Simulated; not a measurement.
Molecular dynamics of Cl₂FGeH

input.yaml

```yaml
crystal:
  periodic: [false, false, false]
  atoms:
    - { symbol: Ge, position_ang: [0.02199, -0.052454, 0.015719] }
    - { symbol: Cl, position_ang: [0.011323, 0.020584, 2.160648] }
    - { symbol: Cl, position_ang: [2.040823, 0.020683, -0.708866] }
    - { symbol: F, position_ang: [-0.767754, 1.384746, -0.543074] }
    - { symbol: H, position_ang: [-0.734182, -1.267459, -0.519327] }
basis:
  gaussian: { orbitals: def2-SVP }
hamiltonian:
  xc: b3lyp
md:
  timestep: 0.5
  n_steps: 150
  ensemble: nvt_langevin
  temperature: 1500.0
  initial_velocities: maxwell_boltzmann
  seed: 281343
  friction: 0.5
```

Run as:

```bash
$ dft run input.yaml --threads 1 --pin off --max-ram 2048MiB --backend cpu --events-out ev --progress --plain --runs-dir out
```

It starts from a relaxed structure.

Output, in part (one step line in 6, the closing report, with atoms numbered from 0):

```
md step     0: t =     0.00 fs  T =  1200.0 K  F+E_penalty+E_count = -84284.67084243 eV  E_kin = 0.775560 eV  (26 SCF iters)
md step     6: t =     3.00 fs  T =  1963.6 K  F+E_penalty+E_count = -84284.62570026 eV  E_kin = 1.269097 eV  (27 SCF iters)
md step    12: t =     6.00 fs  T =  1629.6 K  F+E_penalty+E_count = -84284.63979594 eV  E_kin = 1.053230 eV  (29 SCF iters)
md step    18: t =     9.00 fs  T =  2027.1 K  F+E_penalty+E_count = -84284.55960936 eV  E_kin = 1.310145 eV  (27 SCF iters)
md step    24: t =    12.00 fs  T =   638.6 K  F+E_penalty+E_count = -84284.44826145 eV  E_kin = 0.412719 eV  (31 SCF iters)
md step    30: t =    15.00 fs  T =  1234.5 K  F+E_penalty+E_count = -84284.35968318 eV  E_kin = 0.797864 eV  (25 SCF iters)
md step    36: t =    18.00 fs  T =  1235.9 K  F+E_penalty+E_count = -84284.35379779 eV  E_kin = 0.798783 eV  (24 SCF iters)
md step    42: t =    21.00 fs  T =   863.9 K  F+E_penalty+E_count = -84284.43012898 eV  E_kin = 0.558317 eV  (23 SCF iters)
md step    48: t =    24.00 fs  T =   970.2 K  F+E_penalty+E_count = -84284.37831418 eV  E_kin = 0.627021 eV  (25 SCF iters)
md step    54: t =    27.00 fs  T =  2281.1 K  F+E_penalty+E_count = -84284.40214069 eV  E_kin = 1.474248 eV  (28 SCF iters)
md step    60: t =    30.00 fs  T =  1181.9 K  F+E_penalty+E_count = -84284.18513621 eV  E_kin = 0.763882 eV  (30 SCF iters)
md step    66: t =    33.00 fs  T =  2867.0 K  F+E_penalty+E_count = -84284.16908156 eV  E_kin = 1.852949 eV  (30 SCF iters)
md step    72: t =    36.00 fs  T =  2079.3 K  F+E_penalty+E_count = -84284.22903764 eV  E_kin = 1.343882 eV  (27 SCF iters)
md step    78: t =    39.00 fs  T =  1604.0 K  F+E_penalty+E_count = -84284.25913137 eV  E_kin = 1.036654 eV  (24 SCF iters)
md step    84: t =    42.00 fs  T =  1385.8 K  F+E_penalty+E_count = -84283.95659003 eV  E_kin = 0.895644 eV  (27 SCF iters)
md step    90: t =    45.00 fs  T =  1856.9 K  F+E_penalty+E_count = -84283.79391039 eV  E_kin = 1.200128 eV  (27 SCF iters)
md step    96: t =    48.00 fs  T =  1547.1 K  F+E_penalty+E_count = -84284.11695043 eV  E_kin = 0.999880 eV  (27 SCF iters)
md step   102: t =    51.00 fs  T =  1243.8 K  F+E_penalty+E_count = -84284.20313832 eV  E_kin = 0.803849 eV  (27 SCF iters)
md step   108: t =    54.00 fs  T =  1258.1 K  F+E_penalty+E_count = -84284.17257058 eV  E_kin = 0.813085 eV  (27 SCF iters)
md step   114: t =    57.00 fs  T =  1024.4 K  F+E_penalty+E_count = -84284.21298354 eV  E_kin = 0.662051 eV  (27 SCF iters)
md step   120: t =    60.00 fs  T =  1816.9 K  F+E_penalty+E_count = -84284.38110403 eV  E_kin = 1.174271 eV  (27 SCF iters)
md step   126: t =    63.00 fs  T =  1269.0 K  F+E_penalty+E_count = -84284.28644201 eV  E_kin = 0.820133 eV  (24 SCF iters)
md step   132: t =    66.00 fs  T =  1101.8 K  F+E_penalty+E_count = -84284.34149114 eV  E_kin = 0.712067 eV  (27 SCF iters)
md step   138: t =    69.00 fs  T =   967.0 K  F+E_penalty+E_count = -84284.34830908 eV  E_kin = 0.624994 eV  (24 SCF iters)
md step   144: t =    72.00 fs  T =   846.9 K  F+E_penalty+E_count = -84284.25768883 eV  E_kin = 0.547321 eV  (27 SCF iters)
md step   150: t =    75.00 fs  T =  1427.2 K  F+E_penalty+E_count = -84284.39717063 eV  E_kin = 0.922398 eV  (28 SCF iters)
Total energy: -84284.39738072 eV, -3097.3944737250 hartree
Atom 0 at    -0.121193    -0.071505     0.025188 Å, force     0.690706     1.219173     0.786944 eV/Å
Atom 1 at     0.072116     0.082444     2.229834 Å, force    -0.309655    -0.169424    -0.962811 eV/Å
Atom 2 at     2.006486     0.078969    -0.629439 Å, force    -1.232126     0.010829     0.033487 eV/Å
Atom 3 at    -1.041711     1.415292    -0.410624 Å, force     0.899110    -1.695417     0.143147 eV/Å
Atom 4 at    -0.722325    -1.437324    -0.427810 Å, force    -0.048035     0.634839    -0.000767 eV/Å
Dipole moment:    -0.165419    -0.444745    -0.176484 e Å
```

The run went to its last step. A run of 0.075 ps of so small a system gives no equilibrium averages. The friction is so strong that the motion is overdamped, so the time scale means little.

The same pairs are bonded in the first frame and the last. Pairs count as bonded within 1.25 times the sum of covalent radii (0.12 Å more for H–H).

Last frame:

```xyz
5
Properties=species:S:1:pos:R:3
Ge -0.121 -0.071 0.025
Cl 0.072 0.082 2.230
Cl 2.006 0.079 -0.629
F -1.042 1.415 -0.411
H -0.722 -1.437 -0.428
```

Run time: 8.8 min on 1 thread of Arm Neoverse V2, with other jobs on the host, peak memory 0.19 GiB.
